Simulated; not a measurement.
Question: Neutral francium, [Rn] 7s1. All-electron calculation, non-relativistic Kohn-Sham, exchange-only B88, spin-polarised, spherical densities, point nucleus. Program: a radial shooting solver on a logarithmic mesh with Libxc functionals. Every spin shell is full or empty, so the densities are truly spherical. Functionals are evaluated on that one density, not self-consistently. Rank these orbital-free kinetic functionals by their error against the exact value of the orbitals, and give that value: Thomas-Fermi, von Weizsacker, TF + vW, TF + vW/9, TF + vW/5, LC94, APBEK, revAPBEK, Perdew 92, Pearson, LKT, PG1, DePristo-Kress, Ernzerhof.

Answer: Exact: 22475.9 hartree. From best to worst, with 100 (|E| - |E exact|)/|E exact| (equal figures are ties): LC94 +0.04, APBEK +0.06, DePristo-Kress -0.19, revAPBEK +0.19, Ernzerhof -0.45, Perdew 92 -0.65, TF + vW/9 -0.65, Pearson -0.80, TF + vW/5 +2.40, Thomas-Fermi -4.48, PG1 +12.02, LKT +15.43, TF + vW +29.93, von Weizsacker -65.59.

Time and hardware: the run behind this took 0.45 s of wall time on one thread (processor not recorded).
